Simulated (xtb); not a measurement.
I$_{4}$Ti, charge -1, doublet, geometry from GFN2-xTB (such geometries of metal compounds can be far from the true shape) (the multiplicity is a formal guess).

Here is a job for xtb.
```
$ xtb coord --gfn 2 --chrg -1 --uhf 1 --json

# file coord
$coord
      0.0000000000       0.0000000000      -0.0000000000  ti
      4.0438188870      -1.1492306499      -2.8873037775  i
      1.5204718824       0.8530847903       4.7927170667  i
     -2.2651046857       4.1846121571      -1.8352240043  i
     -3.2991860648      -3.8884662975      -0.0701892849  i
$end
```

Q: What does this run give for the partial charges in atom order, total energy?

A: 
The partial charges in atom order is Ti1 0.52, I2 -0.38, I3 -0.38, I4 -0.38, I5 -0.38. The total energy is -17.4066 Eh.
